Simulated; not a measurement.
The same path of BCl2H + H3P (8 atoms, charge 0, multiplicity 1) was run 3 times with different band settings. Lost on the way: B1–H2, P5–H8. Made: B1–P5, H2–H8.

All numbers below come from an electronic-structure code, RKS B3LYP-D4/6-31G*.

Relaxed end points:

```xyz
8
Properties=species:S:1:pos:R:3
B -0.010 0.514 -0.120
H 0.037 0.823 1.023
Cl 1.477 0.304 -1.019
Cl -1.566 0.296 -0.891
P 0.141 -3.084 1.180
H -0.471 -2.780 -0.069
H 1.437 -2.696 0.736
H -0.147 -1.801 1.733
```

```xyz
8
Properties=species:S:1:pos:R:3
B 0.091 -0.825 -0.580
H -0.041 0.896 2.494
Cl 1.506 0.216 -0.715
Cl -1.454 -0.250 -1.200
P 0.182 -2.463 0.408
H -0.635 -3.260 -0.433
H 1.436 -2.925 -0.066
H -0.189 0.188 2.663
```

Common settings: movable images 7; climbing image yes; spring 5.0 eV/Å²; optimiser quadratic models (default); iteration limit 60; end points relaxed.

| run | start path | force threshold |
| --- | --- | --- |
| 1 | through a guess of the saddle point | 0.05 eV/Å |
| 2 | straight line | 0.05 eV/Å |
| 3 | through a guess of the saddle point | 0.5 eV/Å |

Task: What does each run give, and how far can it be trusted?

Result: Run 1: converged after 32 iterations, highest image 1.675 eV above the first end. A vibrational analysis at the climbing image gives one clearly imaginary mode, 1012i cm⁻¹: a first-order saddle point.
Run 2: converged after 29 iterations, highest image 1.675 eV above the first end. Another band between the same ends (7 images) ends at a top of the same energy, where a vibrational analysis finds 1 clearly imaginary mode.
Run 3: converged after 14 iterations, highest image 1.695 eV above the first end. The threshold of 0.5 eV/Å is loose, so the images may lie well off the minimum-energy path. The order of the stationary point at the top wasn't checked.
The orbitals stay closed-shell, which can raise the energy where a bond breaks towards radicals; this wasn't checked here.

Wall-clock times: B3LYP-D4/6-31G* relaxation (2 runs, 8 atoms), 25 to 27 s each; B3LYP-D4/6-31G* vibrational analysis, 59 s; B3LYP-D4/6-31G* path search (3 runs, 8 atoms), 2.8 to 6.6 min each. They ran on 2 threads of Arm Neoverse V2. Launch command: `dft run input.yaml --threads 2 --pin off --max-ram 3072MiB --backend cpu --events-out ev --progress --plain --runs-dir out`. This isn't a like-for-like benchmark. The hosts were shared, so the times are rough. The program was a development build.
